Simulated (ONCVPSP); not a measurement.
## PBE ONCV dataset for europium (Eu), scalar-relativistic all-electron reference.

europium (Eu), optimised norm-conserving Vanderbilt (ONCV), made with ONCVPSP 4.0.1 (PBE, scalar-relativistic). Core [Kr] 4d10, reference 4f7 5s2 5p6 6s2. Waves: 5s+6s: rc 2.15 bohr, ncon 4, nbas 8, qcut 4.4 1/bohr, 2 projectors; 5p: rc 2.15 bohr, ncon 4, nbas 8, qcut 6.3 1/bohr, 2 projectors, debl 0.8 Ha; d scattering state at 0.32 Ha: rc 2.25 bohr, ncon 4, nbas 7, qcut 5 1/bohr, 1 projector; 4f: rc 0.75 bohr, ncon 3, nbas 7, qcut 17.3 1/bohr, 1 projector. Local part: polynomial inside 0.70 bohr (lpopt 5, dvloc0 1 Ha). Core correction: Teter function, parameters optimised by the program.

All-electron outer shells of the reference configuration (PBE, scalar-relativistic, ld1.x):

```csv
shell,level (eV),outermost node (bohr),outermost maximum (bohr)
5s,-44.66,0.67,1.23
5p,-23.77,0.72,1.41
6s,-3.62,1.67,3.60
4f,-2.72,–,0.60
```

(1) Does the generator finish with these settings?

## Answers

(1) No. ONCVPSP 4.0.1 stopped with "sratom123: lschfb convergence ERROR n,l,iter= 4 3 4": the all-electron bound-state solver failed for one shell.

Run time: the ONCVPSP run behind this lasted 0.04 s of wall time on one thread (processor not recorded).
